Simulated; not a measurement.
Ionisation ladder of strontium, from Sr I to Sr XXII. Each ion is in the ground configuration listed by NIST, and IE = E(next ion) - E(this ion). All-electron calculation, scalar-relativistic Kohn-Sham, r2SCAN, spin-polarised, spherical densities, finite nucleus; open shells are filled with parallel spins first (spin-orbit coupling, left out, can overturn this in heavy ions); meta-GGA in the generalised Kohn-Sham scheme; Fermi nuclear charge, rms radius 4.224 fm. Program: a radial shooting solver on a logarithmic mesh with Libxc functionals.

species       configuration  E (hartree)  IE, Delta-SCF (eV)  -e(HOMO) (eV)     HOMO  <r> HOMO (bohr)  IE, NIST (eV)       kind  error (eV)
Sr I               [Kr] 5s2  -3179.98270               5.427          3.580       5s             4.41          5.695       exp.      -0.267
Sr II              [Kr] 5s1  -3179.78325              10.870          8.762    5s up             3.91         11.030       exp.      -0.160
Sr III                 [Kr]  -3179.38377              43.513         37.121       4p             1.55         42.884       exp.      +0.629
Sr IV     [Ar] 3d10 4s2 4p5  -3177.78470              56.617         50.013  4p down             1.49         56.280  semi-emp.      +0.337
Sr V      [Ar] 3d10 4s2 4p4  -3175.70407              69.876         63.274  4p down             1.45             71  semi-emp.      -0.824
Sr VI     [Ar] 3d10 4s2 4p3  -3173.13617              89.881         82.315    4p up             1.39             88     theory      +1.881
Sr VII    [Ar] 3d10 4s2 4p2  -3169.83309              105.21         97.537    4p up             1.36            104     theory        +1.2
Sr VIII   [Ar] 3d10 4s2 4p1  -3165.96677              120.48         112.91    4p up             1.32          121.2  semi-emp.        -0.7
Sr IX         [Ar] 3d10 4s2  -3161.53914              158.18         150.87       4s             1.20          158.3  semi-emp.        -0.1
Sr X          [Ar] 3d10 4s1  -3155.72612              177.98         170.49    4s up             1.18          177.3       exp.        +0.7
Sr XI             [Ar] 3d10  -3149.18565              325.36         305.15       3d            0.485          324.1       exp.        +1.3
Sr XII             [Ar] 3d9  -3137.22886              366.90         345.96  3d down            0.473            362     theory        +4.9
Sr XIII            [Ar] 3d8  -3123.74542              409.86         388.23  3d down            0.463            408     theory        +1.9
Sr XIV             [Ar] 3d7  -3108.68345              454.10         431.86  3d down            0.453            454     theory        +0.1
Sr XV              [Ar] 3d6  -3091.99550              499.46         476.71  3d down            0.444            499     theory        +0.5
Sr XVI             [Ar] 3d5  -3073.64060              565.34         540.76    3d up            0.429            562     theory        +3.3
Sr XVII            [Ar] 3d4  -3052.86485              615.56         590.34    3d up            0.421            612     theory        +3.6
Sr XVIII           [Ar] 3d3  -3030.24349              667.02         641.21    3d up            0.413            665     theory        +2.0
Sr XIX             [Ar] 3d2  -3005.73092              719.63         693.27    3d up            0.406            722     theory        -2.4
Sr XX              [Ar] 3d1  -2979.28504              773.23         746.42    3d up            0.399            774     theory        -0.8
Sr XXI                 [Ar]  -2950.86941              939.82         915.48       3p            0.432            932  semi-emp.        +7.8
Sr XXII        [Ne] 3s2 3p5  -2916.33154              988.82         964.58  3p down            0.428            982  semi-emp.        +6.7

Reference values: NIST Atomic Spectra Database (exp. = measured, semi-emp. = semi-empirical, theory = theoretical value adopted there). Errors are taken from the NIST values before rounding. The ionisation energy per charge of the ion left behind rises most, in proportion, at Sr III ([Kr]), from 5.435 to 14.504 eV. Against the entries that are not theoretical the mean signed error is -0.3 % and the largest -4.7 %. Open shells are spherical and high-spin; term and fine-structure splittings are not resolved.

Timing: 23 timed runs behind this took 0.09 to 0.2 s of wall time each (median 0.13 s), on one thread (processor not recorded).
